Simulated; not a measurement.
Several settings on one geometry of fac-[Mn(NCS)3(NH3)3]- (C3H9MnN6S3⁻) (that of the charge -1 doublet, PBE-D4/def2-SVP). The program on 2 threads of AMD EPYC 7R13 on a shared host and a share (18 GiB) of an NVIDIA H100 80GB HBM3; times are rough.

```xyz
22

Mn    0.133    0.145    0.142
N    -0.078   -0.045    2.036
C    -0.462   -0.437    3.105
S    -0.996   -0.983    4.553
N     0.210    0.190   -1.956
H    -0.342   -0.439   -2.556
H     1.206    0.051   -2.190
H    -0.021    1.161   -2.221
N     2.039    0.030   -0.004
C     3.142   -0.300   -0.351
S     4.635   -0.759   -0.836
N    -1.967    0.113    0.146
H    -2.524   -0.496   -0.469
H    -2.252    1.088   -0.038
H    -2.238   -0.094    1.121
N    -0.111    2.035   -0.044
C    -0.514    3.101   -0.426
S    -1.073    4.543   -0.959
N     0.244   -1.952    0.187
H     1.243   -2.168    0.040
H    -0.301   -2.561   -0.438
H     0.026   -2.223    1.159
```

Totals from different functionals, basis sets or treatments of relativity can't be compared as stabilities.

DK, ANO-RCC and x2c sets are all-electron and run with scalar relativity unless a key says otherwise. HSE06 is defined as in plane-wave codes, on full-range PBE exchange.

At PBE-D4/def2-SVP a quartet lies 0.36 eV below the doublet of charge -1, at its own geometry.

The spins typed aren't always the lowest for that charge.

(1) Give the basis size and estimate the energy, ⟨S²⟩ and time of these runs.

```
run                   method  charge    state                                                                              further keys
  1  UKS PBE-D3(BJ)/def2-SVP      -1  doublet                                                                              forces asked
  2  RKS revPBE/ANO-RCC-VTZP       0  singlet  fitting: {mean_field: def2-universal-jkfit}; scf: {omitted_lower_state_checks: [starts]}
  3      UKS HSE06/def2-SVPD      -1  quartet                    point_charges: [{charge: 1.00, position_ang: [7.841, -0.635, -0.708]}]
```

Results:

(1) 
```csv
run,functions,energy (Eh),⟨S²⟩,wall time
1,256,-2791.9501,0.76,13 s
2,557,-2804.8651,–,19 s
3,367,-2792.1634,4.72,62 s
```

The highest occupied level of an anion often lies above zero with these methods, and sets without diffuse functions describe the outer electron poorly. A triplet lies near this restricted singlet, and broken spin symmetry wasn't tried. At UKS HSE06/def2-SVPD the charge -1 quartet is spin-contaminated (final ⟨S²⟩ up to 4.72, 3.75 for a pure state).
